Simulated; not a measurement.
Results of the Gaussian-basis code of the program.

A structure relaxed at PBE0-D4/def2-TZVP, charge 0, multiplicity 1:

```json
{"atom": "F1", "x (Å)": "-1.889", "y (Å)": "-0.132", "z (Å)": "-1.663"}
{"atom": "C2", "x (Å)": "-1.068", "y (Å)": "-0.654", "z (Å)": "-0.749"}
{"atom": "C3", "x (Å)": "-0.112", "y (Å)": "0.060", "z (Å)": "-0.116"}
{"atom": "Si4", "x (Å)": "0.299", "y (Å)": "1.870", "z (Å)": "-0.342"}
{"atom": "C5", "x (Å)": "0.656", "y (Å)": "-0.827", "z (Å)": "0.873"}
{"atom": "Al6", "x (Å)": "-0.552", "y (Å)": "-2.236", "z (Å)": "0.224"}
{"atom": "H7", "x (Å)": "1.720", "y (Å)": "1.988", "z (Å)": "-0.765"}
{"atom": "H8", "x (Å)": "-0.576", "y (Å)": "2.521", "z (Å)": "-1.349"}
{"atom": "H9", "x (Å)": "0.152", "y (Å)": "2.561", "z (Å)": "0.967"}
{"atom": "H10", "x (Å)": "1.722", "y (Å)": "-0.893", "z (Å)": "0.641"}
{"atom": "H11", "x (Å)": "0.563", "y (Å)": "-0.484", "z (Å)": "1.907"}
{"atom": "H12", "x (Å)": "-0.916", "y (Å)": "-3.773", "z (Å)": "0.371"}
```

Give its formula and SMILES.

C3H6AlFSi, `F[C]1=C([SiH3])[CH2][AlH]1`.

Point group (tolerance 0.08 Å, 0.16 Å for H)?

Cs.

Summarise the bond lengths by kind.

1 × C–F 1.335 Å; 2 × C–C 1.350 to 1.534 Å; 2 × Al–C 1.928 to 1.966 Å; 1 × C–Si 1.870 Å; 3 × H–Si 1.484 to 1.488 Å; 2 × C–H 1.093 Å; 1 × Al–H 1.586 Å.

Wall time of a run on this molecule (12 atoms): PBE0-D4/def2-TZVP relaxation, 2 min. It ran on 4 threads of Arm Neoverse V2. The host was shared, and the program was a development build.
